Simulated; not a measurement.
# Nudged elastic band run: CH$_{5}$AlNSi, charge +1

Input:

```yaml
crystal:
  periodic: [false, false, false]
  atoms:
    - { symbol: Al, position_ang: [-0.30371, 1.178537, -1.107087] }
    - { symbol: "N", position_ang: [1.019928, -0.099024, -0.118769] }
    - { symbol: C, position_ang: [0.481029, -0.871738, 0.759657] }
    - { symbol: Si, position_ang: [-1.394259, -0.397799, 0.688195] }
    - { symbol: H, position_ang: [-0.593379, 0.566755, -2.530561] }
    - { symbol: H, position_ang: [-0.161649, 2.612394, -0.468048] }
    - { symbol: H, position_ang: [2.037835, -0.181617, -0.249549] }
    - { symbol: H, position_ang: [1.081001, -1.586893, 1.342405] }
    - { symbol: H, position_ang: [-2.166785, -1.220606, 1.683767] }
total_charge: 1
basis:
  gaussian: { orbitals: cc-pVDZ }
hamiltonian:
  xc: pbe0
  dispersion: d4
neb:
  order_check: false
  images: 5
  f_tol: 0.05
  max_iterations: 60
  final_atoms:
    - { symbol: Al, position_ang: [-0.19849842, 1.01830874, -1.12207979] }
    - { symbol: "N", position_ang: [1.45594005, 0.38614849, -0.10069156] }
    - { symbol: C, position_ang: [0.72611835, -0.37524775, 0.55516473] }
    - { symbol: Si, position_ang: [-0.88795551, -1.02652991, 0.90091201] }
    - { symbol: H, position_ang: [-0.29719561, 0.14801958, -2.42445019] }
    - { symbol: H, position_ang: [-0.72787859, 2.30489127, -0.39577096] }
    - { symbol: H, position_ang: [2.47251573, 0.45738181, 0.04036612] }
    - { symbol: H, position_ang: [-1.08079789, -2.4003031, 0.379986] }
    - { symbol: H, position_ang: [-1.4622371, -0.51266014, 2.16657364] }
  initial_path:
    images:
      - { positions_ang: [[-0.30371, 1.178537, -1.107087], [1.019928, -0.099024, -0.118769], [0.481029, -0.871738, 0.759657], [-1.394259, -0.397799, 0.688195], [-0.593379, 0.566755, -2.530561], [-0.161649, 2.612394, -0.468048], [2.037835, -0.181617, -0.249549], [1.081001, -1.586893, 1.342405], [-2.166785, -1.220606, 1.683767]] }
      - { positions_ang: [[-0.31631034, 1.1553397, -1.08117525], [1.06934844, -0.05066248, -0.16757233], [0.55820817, -0.83567579, 0.70794861], [-1.33782381, -0.43204106, 0.71579541], [-0.55286992, 0.59574334, -2.51956431], [-0.15856389, 2.60066748, -0.51210363], [2.08156385, -0.10983905, -0.32101885], [0.61463698, -1.61915471, 1.43793286], [-1.95817849, -1.30436842, 1.73976749]] }
      - { positions_ang: [[-0.32891067, 1.1321424, -1.0552635], [1.11876887, -0.00230095, -0.21637566], [0.63538734, -0.79961359, 0.65624021], [-1.28138861, -0.46628311, 0.74339583], [-0.51236084, 0.62473167, -2.50856762], [-0.15547878, 2.58894095, -0.55615925], [2.1252927, -0.0380611, -0.39248871], [0.14827296, -1.65141642, 1.53346072], [-1.74957198, -1.38813085, 1.79576798]] }
      - { positions_ang: [[-0.34151101, 1.1089451, -1.02935175], [1.16818931, 0.04606057, -0.26517899], [0.71256651, -0.76355138, 0.60453182], [-1.22495342, -0.50052517, 0.77099624], [-0.47185175, 0.65372001, -2.49757093], [-0.15239366, 2.57721443, -0.60021488], [2.16902155, 0.03371685, -0.46395856], [-0.31809106, -1.68367813, 1.62898858], [-1.54096547, -1.47189327, 1.85176847]] }
      - { positions_ang: [[-0.29384014, 1.07873298, -1.0602611], [1.26410622, 0.15942321, -0.21034984], [0.71708379, -0.63411684, 0.58807612], [-1.11262078, -0.67586008, 0.8143015], [-0.41363304, 0.4851532, -2.47319735], [-0.34422197, 2.48644004, -0.53206691], [2.27018628, 0.1749385, -0.29585033], [-0.57232667, -1.92255312, 1.21265439], [-1.51472268, -1.15214889, 1.95670352]] }
      - { positions_ang: [[-0.24616928, 1.04852086, -1.09117045], [1.36002313, 0.27278585, -0.1555207], [0.72160107, -0.50468229, 0.57162042], [-1.00028815, -0.85119499, 0.85760675], [-0.35541433, 0.31658639, -2.44882377], [-0.53605028, 2.39566565, -0.46391893], [2.371351, 0.31616016, -0.12774211], [-0.82656228, -2.16142811, 0.7963202], [-1.48847989, -0.83240452, 2.06163858]] }
      - { positions_ang: [[-0.19849842, 1.01830874, -1.12207979], [1.45594005, 0.38614849, -0.10069156], [0.72611835, -0.37524775, 0.55516473], [-0.88795551, -1.02652991, 0.90091201], [-0.29719561, 0.14801958, -2.42445019], [-0.72787859, 2.30489127, -0.39577096], [2.47251573, 0.45738181, 0.04036612], [-1.08079789, -2.4003031, 0.379986], [-1.4622371, -0.51266014, 2.16657364]] }
```

Command:

```bash
$ dft run input.yaml --threads 2 --pin off --max-ram 3072MiB --backend cpu --events-out ev --progress --plain --runs-dir out
```

Output, in part (warnings, iteration lines):

```
NEB end point (image 0): max|allowed force component| = 1.051e-2 eV/Å (the criterion of neb.relax_end_points is 1.000e-2)
NEB end point (image 6): max|allowed force component| = 1.419e-2 eV/Å (the criterion of neb.relax_end_points is 1.000e-2)
NEB iter   1: max|band force component| = 4.942e0 eV/Å  barrier→ = 5.6337 eV  barrier← = 5.2603 eV  Δτ_max = 0.2000 Å  (214 SCF iters)
NEB iter   2: max|band force component| = 2.181e0 eV/Å  barrier→ = 4.3618 eV  barrier← = 3.9884 eV  Δτ_max = 0.1773 Å  (166 SCF iters)
NEB iter   3: max|band force component| = 2.043e0 eV/Å  barrier→ = 3.4516 eV  barrier← = 3.0782 eV  Δτ_max = 0.2000 Å  (163 SCF iters)
NEB iter   4: max|band force component| = 2.140e0 eV/Å  barrier→ = 2.8589 eV  barrier← = 2.4855 eV  Δτ_max = 0.1001 Å  (158 SCF iters)
NEB iter   5: max|band force component| = 1.209e0 eV/Å  barrier→ = 2.4027 eV  barrier← = 2.0294 eV  Δτ_max = 0.1952 Å  (160 SCF iters)
NEB iter   6: max|band force component| = 1.205e0 eV/Å  barrier→ = 2.1613 eV  barrier← = 1.7879 eV  Δτ_max = 0.1007 Å  (158 SCF iters)
NEB iter   7: max|band force component| = 1.139e0 eV/Å  barrier→ = 2.0726 eV  barrier← = 1.6992 eV  Δτ_max = 0.0990 Å  (158 SCF iters)
NEB iter   8: max|band force component| = 8.731e-1 eV/Å  barrier→ = 2.0280 eV  barrier← = 1.6546 eV  Δτ_max = 0.1984 Å  (153 SCF iters)
NEB iter   9: max|band force component| = 5.427e-1 eV/Å  barrier→ = 2.0845 eV  barrier← = 1.7111 eV  Δτ_max = 0.1971 Å  (154 SCF iters)
NEB iter  10: max|band force component| = 7.100e-1 eV/Å  barrier→ = 2.1844 eV  barrier← = 1.8111 eV  Δτ_max = 0.1005 Å  (150 SCF iters)
NEB iter  11: max|band force component| = 6.051e-1 eV/Å  barrier→ = 2.1855 eV  barrier← = 1.8122 eV  CI = image 4  Δτ_max = 0.1024 Å  (156 SCF iters)
NEB iter  12: max|band force component| = 6.480e-1 eV/Å  barrier→ = 2.1132 eV  barrier← = 1.7398 eV  CI = image 4  Δτ_max = 0.0502 Å  (150 SCF iters)
NEB iter  13: max|band force component| = 4.803e-1 eV/Å  barrier→ = 2.0938 eV  barrier← = 1.7205 eV  CI = image 4  Δτ_max = 0.0502 Å  (156 SCF iters)
NEB iter  14: max|band force component| = 4.059e-1 eV/Å  barrier→ = 2.0640 eV  barrier← = 1.6906 eV  CI = image 4  Δτ_max = 0.0502 Å  (148 SCF iters)
NEB iter  15: max|band force component| = 4.132e-1 eV/Å  barrier→ = 2.0322 eV  barrier← = 1.6589 eV  CI = image 4  Δτ_max = 0.1010 Å  (149 SCF iters)
NEB iter  16: max|band force component| = 4.695e-1 eV/Å  barrier→ = 1.9526 eV  barrier← = 1.5793 eV  CI = image 4  Δτ_max = 0.1159 Å  (146 SCF iters)
NEB iter  17: max|band force component| = 6.492e-1 eV/Å  barrier→ = 1.9235 eV  barrier← = 1.5501 eV  CI = image 4  Δτ_max = 0.0575 Å  (151 SCF iters)
NEB iter  18: max|band force component| = 9.695e-1 eV/Å  barrier→ = 1.9639 eV  barrier← = 1.5905 eV  CI = image 4  Δτ_max = 0.1158 Å  (155 SCF iters)
NEB iter  19: max|band force component| = 1.592e0 eV/Å  barrier→ = 2.0687 eV  barrier← = 1.6953 eV  CI = image 4  Δτ_max = 0.1929 Å  (154 SCF iters)
NEB iter  20: max|band force component| = 2.233e0 eV/Å  barrier→ = 2.1857 eV  barrier← = 1.8123 eV  CI = image 4  Δτ_max = 0.1999 Å  (152 SCF iters)
NEB iter  21: max|band force component| = 3.442e0 eV/Å  barrier→ = 2.5962 eV  barrier← = 2.2228 eV  CI = image 4  Δτ_max = 0.2000 Å  (150 SCF iters)
NEB iter  22: max|band force component| = 3.285e0 eV/Å  barrier→ = 2.4003 eV  barrier← = 2.0270 eV  CI = image 4  Δτ_max = 0.2000 Å  (153 SCF iters)
NEB iter  23: max|band force component| = 2.418e0 eV/Å  barrier→ = 2.0869 eV  barrier← = 1.7135 eV  CI = image 4  Δτ_max = 0.2000 Å  (154 SCF iters)
NEB iter  24: max|band force component| = 2.123e0 eV/Å  barrier→ = 1.9335 eV  barrier← = 1.5602 eV  CI = image 4  Δτ_max = 0.2000 Å  (150 SCF iters)
NEB iter  25: max|band force component| = 1.863e0 eV/Å  barrier→ = 1.7213 eV  barrier← = 1.3479 eV  CI = image 3  Δτ_max = 0.1992 Å  (149 SCF iters)
NEB iter  26: max|band force component| = 1.344e0 eV/Å  barrier→ = 1.7548 eV  barrier← = 1.3814 eV  CI = image 3  Δτ_max = 0.2000 Å  (149 SCF iters)
NEB iter  27: max|band force component| = 1.746e0 eV/Å  barrier→ = 1.7938 eV  barrier← = 1.4204 eV  CI = image 3  Δτ_max = 0.1001 Å  (153 SCF iters)
NEB iter  28: max|band force component| = 1.440e0 eV/Å  barrier→ = 1.7398 eV  barrier← = 1.3664 eV  CI = image 3  Δτ_max = 0.2000 Å  (152 SCF iters)
NEB iter  29: max|band force component| = 1.295e0 eV/Å  barrier→ = 1.6930 eV  barrier← = 1.3197 eV  CI = image 3  Δτ_max = 0.2000 Å  (150 SCF iters)
NEB iter  30: max|band force component| = 3.167e0 eV/Å  barrier→ = 1.6585 eV  barrier← = 1.2852 eV  CI = image 3  Δτ_max = 0.1004 Å  (146 SCF iters)
NEB iter  31: max|band force component| = 1.342e0 eV/Å  barrier→ = 1.6249 eV  barrier← = 1.2515 eV  CI = image 3  Δτ_max = 0.2000 Å  (147 SCF iters)
NEB iter  32: max|band force component| = 1.213e0 eV/Å  barrier→ = 1.6225 eV  barrier← = 1.2492 eV  CI = image 3  Δτ_max = 0.2000 Å  (146 SCF iters)
NEB iter  33: max|band force component| = 3.587e-1 eV/Å  barrier→ = 1.6189 eV  barrier← = 1.2455 eV  CI = image 3  Δτ_max = 0.2000 Å  (147 SCF iters)
NEB iter  34: max|band force component| = 5.471e-1 eV/Å  barrier→ = 1.6183 eV  barrier← = 1.2450 eV  CI = image 3  Δτ_max = 0.1000 Å  (142 SCF iters)
NEB iter  35: max|band force component| = 8.050e-1 eV/Å  barrier→ = 1.6240 eV  barrier← = 1.2506 eV  CI = image 3  Δτ_max = 0.0501 Å  (149 SCF iters)
NEB iter  36: max|band force component| = 4.405e-1 eV/Å  barrier→ = 1.6201 eV  barrier← = 1.2467 eV  CI = image 3  Δτ_max = 0.0504 Å  (152 SCF iters)
NEB iter  37: max|band force component| = 3.098e-1 eV/Å  barrier→ = 1.6207 eV  barrier← = 1.2473 eV  CI = image 3  Δτ_max = 0.0501 Å  (147 SCF iters)
NEB iter  38: max|band force component| = 3.380e-1 eV/Å  barrier→ = 1.6192 eV  barrier← = 1.2458 eV  CI = image 3  Δτ_max = 0.0250 Å  (151 SCF iters)
NEB iter  39: max|band force component| = 1.684e-1 eV/Å  barrier→ = 1.6175 eV  barrier← = 1.2441 eV  CI = image 3  Δτ_max = 0.0501 Å  (134 SCF iters)
NEB iter  40: max|band force component| = 1.419e-1 eV/Å  barrier→ = 1.6170 eV  barrier← = 1.2437 eV  CI = image 3  Δτ_max = 0.0500 Å  (146 SCF iters)
NEB iter  41: max|band force component| = 1.265e-1 eV/Å  barrier→ = 1.6141 eV  barrier← = 1.2407 eV  CI = image 3  Δτ_max = 0.1002 Å  (147 SCF iters)
NEB iter  42: max|band force component| = 1.361e-1 eV/Å  barrier→ = 1.6191 eV  barrier← = 1.2458 eV  CI = image 3  Δτ_max = 0.1003 Å  (149 SCF iters)
NEB iter  43: max|band force component| = 4.050e-1 eV/Å  barrier→ = 1.6221 eV  barrier← = 1.2487 eV  CI = image 3  Δτ_max = 0.0501 Å  (148 SCF iters)
NEB iter  44: max|band force component| = 1.453e-1 eV/Å  barrier→ = 1.6142 eV  barrier← = 1.2409 eV  CI = image 3  Δτ_max = 0.0998 Å  (151 SCF iters)
NEB iter  45: max|band force component| = 1.761e-1 eV/Å  barrier→ = 1.6149 eV  barrier← = 1.2415 eV  CI = image 3  Δτ_max = 0.0501 Å  (137 SCF iters)
NEB iter  46: max|band force component| = 1.376e-1 eV/Å  barrier→ = 1.6150 eV  barrier← = 1.2417 eV  CI = image 3  Δτ_max = 0.0500 Å  (136 SCF iters)
NEB iter  47: max|band force component| = 1.350e-1 eV/Å  barrier→ = 1.6120 eV  barrier← = 1.2387 eV  CI = image 3  Δτ_max = 0.0500 Å  (154 SCF iters)
NEB iter  48: max|band force component| = 1.571e-1 eV/Å  barrier→ = 1.6148 eV  barrier← = 1.2414 eV  CI = image 3  Δτ_max = 0.0502 Å  (144 SCF iters)
NEB iter  49: max|band force component| = 2.155e-1 eV/Å  barrier→ = 1.6153 eV  barrier← = 1.2419 eV  CI = image 3  Δτ_max = 0.0250 Å  (145 SCF iters)
NEB iter  50: max|band force component| = 1.443e-1 eV/Å  barrier→ = 1.6163 eV  barrier← = 1.2430 eV  CI = image 3  Δτ_max = 0.0500 Å  (139 SCF iters)
NEB iter  51: max|band force component| = 1.679e-1 eV/Å  barrier→ = 1.6133 eV  barrier← = 1.2399 eV  CI = image 3  Δτ_max = 0.0998 Å  (150 SCF iters)
NEB iter  52: max|band force component| = 2.307e-1 eV/Å  barrier→ = 1.6182 eV  barrier← = 1.2448 eV  CI = image 3  Δτ_max = 0.1008 Å  (145 SCF iters)
NEB iter  53: max|band force component| = 2.818e-1 eV/Å  barrier→ = 1.6197 eV  barrier← = 1.2464 eV  CI = image 3  Δτ_max = 0.0500 Å  (144 SCF iters)
NEB iter  54: max|band force component| = 3.022e-1 eV/Å  barrier→ = 1.6163 eV  barrier← = 1.2429 eV  CI = image 3  Δτ_max = 0.0999 Å  (147 SCF iters)
NEB iter  55: max|band force component| = 2.736e-1 eV/Å  barrier→ = 1.6164 eV  barrier← = 1.2430 eV  CI = image 3  Δτ_max = 0.1001 Å  (144 SCF iters)
NEB iter  56: max|band force component| = 3.947e-1 eV/Å  barrier→ = 1.6172 eV  barrier← = 1.2439 eV  CI = image 3  Δτ_max = 0.0501 Å  (137 SCF iters)
NEB iter  57: max|band force component| = 1.934e-1 eV/Å  barrier→ = 1.6175 eV  barrier← = 1.2441 eV  CI = image 3  Δτ_max = 0.1000 Å  (135 SCF iters)
NEB iter  58: max|band force component| = 2.505e-1 eV/Å  barrier→ = 1.6182 eV  barrier← = 1.2448 eV  CI = image 3  Δτ_max = 0.0500 Å  (136 SCF iters)
NEB iter  59: max|band force component| = 2.652e-1 eV/Å  barrier→ = 1.6189 eV  barrier← = 1.2455 eV  CI = image 3  Δτ_max = 0.0500 Å  (136 SCF iters)
NEB iter  60: max|band force component| = 3.358e-1 eV/Å  barrier→ = 1.6189 eV  barrier← = 1.2455 eV  CI = image 3  Δτ_max = 0.1001 Å  (135 SCF iters)
Error: NEB band did not converge after 60 iterations: max|band force component| = 3.36e-1 eV/Å (threshold 5.0e-2); raise `neb.max_iterations` in a new run, which can start from the last band evaluated (`neb.initial_path`, with `crystal.atoms` and `neb.final_atoms` set to its first and last images), …
```

The run ended unconverged. The band didn't meet its force threshold, so its energies are provisional: the largest band force was still 0.34 eV/Å, and over the last iterations the top stayed at 1.62 eV. Neighbouring images lie up to 3.7 Å apart, so the band is torn or far too coarse. Inner images lie below an end point, which means an intermediate or an end that isn't the lowest structure nearby. The orbitals stay closed-shell, which can raise the energy where a bond breaks towards radicals; this wasn't checked here.

Final band (atoms are numbered from 1 in the order of the input):

```
image  path coordinate (Å)  energy (eV)  C3–H8 (Å)  Si4–H8 (Å)
    0                 0.00         0.00       1.10        2.82
    1                 3.08        -0.25       1.11        2.87
    2                 6.11         0.29       1.11        2.39
    3                 9.12         1.62       2.51        1.94
    4                12.84         0.04       1.11        2.54
    5                16.56         0.47       2.72        1.48
    6                20.28         0.37       2.72        1.48
```

Time of the run: 8.4 min on 2 threads of Intel(R) Xeon(R) Platinum 8375C CPU @ 2.90GHz (Ice Lake), on a shared host, peak memory 0.2 GiB.
